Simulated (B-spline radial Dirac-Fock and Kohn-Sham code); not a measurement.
# Neutral thorium: differential elastic cross section for electrons at 6.04 keV

Method: relativistic (Dirac) partial waves in the static field of the Dirac-Fock atom with Furness-McCarthy exchange, without polarisation or absorption potentials. Computed with a radial B-spline solver.

Input of the calculation (task.json; shells as n, l, electrons):

```json
{"items": [{
  "Z": 90,
  "q": 0,
  "cfg": [[1, 0, 2], [2, 0, 2], [2, 1, 6], [3, 0, 2], [3, 1, 6], [3, 2, 10], [4, 0, 2], [4, 1, 6], [4, 2, 10], [4, 3, 14], [5, 0, 2], [5, 1, 6], [5, 2, 10], [6, 0, 2], [6, 1, 6], [6, 2, 2], [7, 0, 2]],
  "A": 232,
  "rrms": 5.7848,
  "do": "elastic",
  "energies": [[6040.0, 0]],
  "theta": [0, 10, 20, 30, 40, 50, 60, 70, 80, 90, 100, 110, 120, 130, 140, 150, 160, 170, 180]
}]}
```

Command: `python xray2_run.py task.json out`

```
θ (°)  dσ/dΩ (a₀²/sr)  Sherman function
    0             824             0.000
   10            5.82            -0.001
   20           0.782            -0.002
   30           0.244             0.024
   40           0.110             0.029
   50          0.0608            -0.038
   60          0.0411            -0.112
   70          0.0325            -0.081
   80          0.0266             0.047
   90          0.0205             0.199
  100          0.0140             0.310
  110         0.00924             0.236
  120         0.00869            -0.142
  130          0.0140            -0.323
  140          0.0249            -0.265
  150          0.0395            -0.177
  160          0.0542            -0.106
  170          0.0651            -0.049
  180          0.0691             0.000
```

Q: What integrated cross sections go with this distribution?

A: The total elastic cross section is 6.48 a₀², the first transport cross section 0.381 a₀² and the second, weighted with (3/2) sin²θ, 0.498 a₀². The mean deflection is ⟨1 − cos θ⟩ = 0.0587, and 2.0 % of the collisions scatter beyond 90°.

On this grid of angles the cross section has a minimum near 120°.

Phase shifts modulo π (rad) for κ = −1 to −5: -0.838, 0.361, -1.145, 0.795, -0.094.
